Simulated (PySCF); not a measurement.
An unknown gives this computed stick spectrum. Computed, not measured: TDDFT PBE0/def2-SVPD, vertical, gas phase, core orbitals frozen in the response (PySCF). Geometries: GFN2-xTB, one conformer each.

```tsv
state	ν̃ (cm⁻¹)	f	main configurations (H = HOMO, L = LUMO)
S1	54470	0.0001	H-1→L (28%), H-1→L+2 (22%), H-1→L+1 (19%)
S2	56650	0.0050	H-1→L+2 (22%), H-1→L+1 (15%), H→L (14%)
S3	56910	0.0013	H-2→L+2 (22%), H-2→L+1 (21%), H-1→L+1 (11%)
S4	58720	0.0069	H→L (73%)
S5	61340	0.0062	H→L+3 (68%), H-2→L (10%), H→L+1 (9%)
S6	61760	0.031	H-1→L (38%), H-1→L+1 (19%), H-1→L+2 (13%)
```

Triplets computed (Tamm–Dancoff): 5.46, 6.00 eV.

Orbital energies (eV): HOMO-3 -9.30, HOMO-2 -8.17, HOMO-1 -8.04, HOMO -7.64, LUMO 0.72, LUMO+1 0.99, LUMO+2 1.05.

Task: Which candidate is it? All have the formula C6H9FO.
A. `O=C(F)C1CCCC1`
B. `C#CC[C@@H](CF)OC`
C. `FC[C@H]1OC=CCC1`
D. `O1[C@@H]2[C@H]1[C@H](CF)CC2`
E. `[C@@H]1(O[C@H](C)C=C1F)C`

Result: B. Its S1 lies at 6.75 eV; the nearest of the others has S1 at 6.22 eV. S1 is HOMO-1→LUMO (28%), HOMO-1→LUMO+2 (22%), HOMO-1→LUMO+1 (19%). Löwdin shares by element: HOMO oxygen 48%, carbon 23% or more (atoms not listed hold the other 29%); LUMO carbon 51% or more (atoms not listed hold the other 49%). At the same level the other candidates give, for their lowest levels:
- `O=C(F)C1CCCC1`: 6.06 eV (f 0.002); 7.79 eV (f 0.001); 8.06 eV (f 0.001); 8.12 eV (f 0.003); 8.25 eV (f 0.003); T1 5.45 eV; HOMO -8.88, LUMO -0.52 eV
- `FC[C@@H]1CC[C@@H]2O[C@H]12`: 7.46 eV (f 0.006); 7.82 eV (f 0.012); 8.01 eV (f 0.011); 8.05 eV (f 0.026); 8.22 eV (f 0.002); T1 7.31 eV; HOMO -7.82, LUMO 0.72 eV
- `C[C@@H]1C=C(F)[C@@H](C)O1`: 6.22 eV (f 0.138); 6.72 eV (f 0.005); 7.00 eV (f 0.003); 7.38 eV (f 0.011); 7.51 eV (f 0.076); T1 4.45 eV; HOMO -7.00, LUMO 0.24 eV
- `FC[C@@H]1CCC=CO1`: 6.07 eV (f 0.005); 6.61 eV (f 0.072); 6.81 eV (f 0.016); 6.99 eV (f 0.111); 7.09 eV (f 0.006); T1 4.35 eV; HOMO -6.60, LUMO 0.61 eV

Conformer computed: `[CH:1]#[C:2][CH2:3][C@@H:4]([CH2:5][F:6])[O:7][CH3:8]`: C2–C3–C4–C5 67°, C3–C4–C5–F6 -156°, C3–C4–O7–C8 168°.

Run times: 5 timed runs behind this (TDDFT PBE0/def2-SVPD; inputs of 17 atoms) took 23 s to 2.8 min of wall time each (median 53 s), on one thread of various AMD EPYC, Arm Neoverse and Intel Xeon processors (where recorded). Some hosts were shared with other jobs, which can slow a run.
